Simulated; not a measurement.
Species: Si29H27(Cl)9 nanodot, groups spread as far apart as possible, charge 0, multiplicity 1, gas phase. Level: PBE-D3(BJ)/def2-SVP.  1 Ha = 27.2114 eV.

```csv
state (all at the geometry of the parent),total energy (Ha)
"parent, N electrons",-12544.49279
N − 1 electrons,-12544.21431
N + 1 electrons,-12544.56511
```

The Kohn–Sham HOMO–LUMO gap of the parent is 3.00 eV, and the atom farthest from the centroid lies 5.8 Å from it.

Work out the vertical ionisation energy, the vertical electron affinity and the fundamental gap. Read what the fundamental gap exceeds the Kohn–Sham gap by as a charging energy e²/C, and give C and the radius of a conducting sphere of that capacitance.

IE = E(N − 1) − E(N) = 0.27848 Ha = 7.58 eV. EA = E(N) − E(N + 1) = 0.07232 Ha = 1.97 eV. Both are measured against an electron at rest far away. Fundamental gap IE − EA = 5.61 eV. The basis has no diffuse functions, which puts the anion too high, so the affinity is too small and the gap too large. Charging energy U = 5.61 − 3.00 = 2.61 eV. C = e²/U = 0.1602 aF·eV / 2.61 eV = 0.061 aF. A sphere has C = 4πε₀R, so R = 14.40 eV·Å / U = 5.5 Å, against 5.8 Å to the farthest nucleus. The reading is a model: it holds as far as a semilocal functional adds the electron as a classical charge, and a dielectric around the species lowers U.
